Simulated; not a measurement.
Results of a calculation; reference values are marked as such.
Correlation energies from several functionals, in hartree. Species: Rb+ [Kr]; Mo [Kr] 4d5 5s1; As3+ [Ar] 3d10 4s2; Ac2+ [Rn] 7s1. Code: a radial shooting solver on a logarithmic mesh with Libxc functionals. Model: non-relativistic Kohn-Sham, exchange-only LDA, spin-polarised, spherical densities, point nucleus. Every spin shell is full or empty, so the densities are truly spherical. Functionals are evaluated on that one density, not self-consistently.

functional	Rb+	Mo	As3+	Ac2+
PW92	-3.3246	-3.8107	-2.8153	-9.2103
Wigner	-1.9181	-2.0703	-1.6099	-4.6885
PBEsol	-2.0431	-2.3647	-1.6907	-6.0795
P86	-2.0347	-2.3579	-1.6793	-6.1128
revTPSS	-1.8189	-2.1002	-1.5003	-5.4746
SCAN	-1.7832	-2.0843	-1.4887	-5.4758
r2SCAN	-1.7982	-2.1020	-1.4994	-5.4964
Tao-Mo	-1.7107	-1.9932	-1.4105	-5.3182

Timing: 4 timed runs behind this took 0.16 to 0.3 s of wall time each, on one thread (processor not recorded).
